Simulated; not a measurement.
Someone proposes this structure and relaxes it. H9NSi3 (intended: SMILES N[SiH2][SiH2][SiH3]), torsions set: N1-Si2-Si3-Si4 = 60 deg, H5-N1-Si2-Si3 = -60 deg, Si2-Si3-Si4-H11 = 0 deg.

```xyz
13

N      1.2514    -1.7807     0.7351
Si    -0.3899    -1.5993     0.0478
Si    -1.0690     0.5125     0.2929
Si     0.3494     1.8619    -0.7792
H      1.8717    -1.1272     0.2073
H      1.2072    -1.4270     1.7169
H     -0.3661    -1.9404    -1.3823
H     -1.3199    -2.4944     0.7517
H     -2.4168     0.6638    -0.2745
H     -1.0915     0.8571     1.7220
H      1.4107     1.0596    -1.4052
H     -0.3802     2.6101    -1.8135
H      0.9429     2.8041     0.1810
```
Charge 0, spin multiplicity 1.

The numbers are results of PBE0-D3(BJ)/def2-TZVP, restricted, not measurements.

After 38 energy evaluations the energy has fallen by 36.85 kJ/mol and the intended bonds are there. The end point (C1): minimum. The set torsions now read 57, -67, -55°.

Final geometry:
```xyz
13

N      1.1889    -1.9623     0.4915
Si    -0.4463    -1.6088     0.0626
Si    -1.0928     0.6218     0.4311
Si     0.3499     2.0431    -0.7370
H      1.9344    -1.5407    -0.0405
H      1.4360    -2.0010     1.4680
H     -0.6101    -1.8970    -1.3883
H     -1.3232    -2.5166     0.8508
H     -2.4957     0.8739    -0.0096
H     -1.0024     0.9472     1.8850
H      1.7581     1.7621    -0.3385
H      0.2321     1.7975    -2.2007
H      0.0709     3.4808    -0.4745
```

Another start of this set ends 0.74 kJ/mol lower at this level (same bonds; that end against this one: another conformation, H–N–Si–Si torsions 51/167° against 67/72°; C1). Bonds are judged by distance (1.2 times the sum of covalent radii, 1.32 for bridging hydrogen, 1.5 where pieces are held stiffly; atoms across a flat four-ring of two O, N, S or halogen bridges, and doubly bridged s-block atoms, are not joined).
